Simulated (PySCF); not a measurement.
**`InChI=1S/C2H6Te2/c1-3-4-2/h1-2H3`: shieldings with and without spin–orbit coupling**

Bonds (- single, = double, # triple, : aromatic): C1-Te2 2.164 Å, Te2-Te3 2.699 Å, Te3-C4 2.163 Å. C1 carries H5, H6, H7; C4 carries H8, H9, H10.

Method: GIAO shieldings at PBE0/pcJ-1 (dyall-v2z on Te), no solvent, Gaussian nuclear model, structure from PBE0-D3(BJ)/def2-SVP; PySCF 2.14 with density-fitted X2C routines.

Equivalent atoms are averaged.

Isotropic shieldings, Schrödinger Hamiltonian:
| atoms | σ (ppm) |
| --- | --- |
| Te2/Te3 | 2875 |
| C1/C4 | 179.4 |
| H5/H6/H7/H8/H9/H10 | 29.95 |

Q: Give the shieldings of the two-component calculation and the changes.

A: 
```json
{"atoms": "Te2/Te3", "place against the nearest atom past Zn": "itself", "scalar change": "-287", "spin change": "+1301", "σ, full (ppm)": "3889"}
{"atoms": "C1/C4", "place against the nearest atom past Zn": "bonded", "scalar change": "-3.8", "spin change": "+34.3", "σ, full (ppm)": "209.9"}
{"atoms": "H5/H6/H7/H8/H9/H10", "place against the nearest atom past Zn": "2 bonds away", "scalar change": "-0.12", "spin change": "-1.30", "σ, full (ppm)": "28.53"}
```

Scalar change: spin-free X2C less non-relativistic. Spin change: spin–orbit X2C less spin-free X2C; at a heavy nucleus it also holds the spin-dependent field terms, which shield all compounds of the element alike (a few ppm at F already). Among H and C the largest spin change is at C1/C4 (bonded): shielded by 34.3 ppm, so its chemical shift falls against a spin-free estimate.

Q: How much does spin–orbit coupling lower the total energy, and what happens to the HOMO–LUMO gap?

A: With screened-nuclear spin–orbit coupling the energy falls by 59.2 eV, nearly all of it in the cores of the heavy atoms; the gap goes from 4.49 to 4.47 eV.

Time and hardware: 3 timed runs behind this (PBE0/pcJ-1 Te:dyall-v2z NMR shielding; inputs of 10 atoms) needed 83 s to 5.5 min of wall time each, on one thread of Intel Xeon 6975P-C. The hosts were shared with other jobs.
